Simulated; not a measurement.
B, configuration [He] 2s2 2p1. Method: scalar-relativistic Kohn-Sham, exchange-only LDA, spin-polarised, spherical densities, finite nucleus; open shells are filled with parallel spins first; Fermi nuclear charge, rms radius 2.406 fm; computed with a radial shooting solver on a logarithmic mesh with Libxc functionals.

Local quantities along the radius. ELF = 1/(1 + alpha^2) is the electron localisation function; alpha = (tau - tau_W)/tau_unif compares the Pauli kinetic energy density with that of the uniform gas (summed over spins). tau is taken from the large components.

```
   r/bohr * ELF (the largest magnitude, 1, reaches the edge; | marks zero)
     0.01 |                                                      *
  0.01119 |                                                      *
  0.01241 |                                                      *
  0.01388 |                                                      *
  0.01553 |                                                      *
  0.01723 |                                                      *
  0.01927 |                                                      *
  0.02156 |                                                      *
  0.02411 |                                                      *
  0.02676 |                                                      *
  0.02993 |                                                      *
  0.03347 |                                                      *
  0.03714 |                                                      *
  0.04155 |                                                      *
  0.04647 |                                                      *
  0.05156 |                                                      *
  0.05767 |                                                      *
  0.06451 |                                                      *
  0.07215 |                                                      *
  0.08006 |                                                      *
  0.08955 |                                                      *
   0.1002 |                                                      *
   0.1111 |                                                      *
   0.1243 |                                                      *
    0.139 |                                                      *
   0.1543 |                                                      *
   0.1726 |                                                      *
    0.193 |                                                      *
   0.2159 |                                                      *
   0.2396 |                                                      *
   0.2679 |                                                      *
   0.2997 |                                                      *
   0.3325 |                                                      *
    0.372 |                                                     *
    0.416 |                                                  *
   0.4616 |                                           *
   0.5163 |                          *
   0.5775 |          *
    0.646 |   *
   0.7168 | *
   0.8017 |  *
   0.8968 |    *
    0.995 |            *
    1.113 |                           *
    1.245 |                                         *
    1.381 |                                               *
    1.545 |                                                 *
    1.728 |                                                  *
    1.933 |                                                  *
    2.145 |                                                 *
    2.399 |                                                *
    2.683 |                                              *
    2.977 |                                          *
     3.33 |                                    *
    3.725 |                            *
    4.133 |                   *
    4.623 |          *
    5.171 |     *
    5.784 | *
    6.418 |*
    7.178 *
    8.029 *
    8.909 *
    9.965 *
```

On this mesh the ELF has minima near r = 0.72 bohr, which separate the shells, and maxima near 1.7 (0.92).

Self-consistent cycle (total energy in hartree, residual of the potential): 1: -24.057704, 3e-01; 2: -24.065200, 2e-01; 3: -24.070894, 9e-03; 4: -24.070961, 7e-03; 5: -24.070951, 5e-03; 6: -24.070966, 1e-04; 7: -24.070966, 2e-05; 8: -24.070966, 1e-06; 9: -24.070966, 1e-06; 10: -24.070966, 5e-07; 11: -24.070966, 2e-07; 12: -24.070966, 1e-09.

The calculation behind this took 0.07 s of wall time on one thread (processor not recorded).
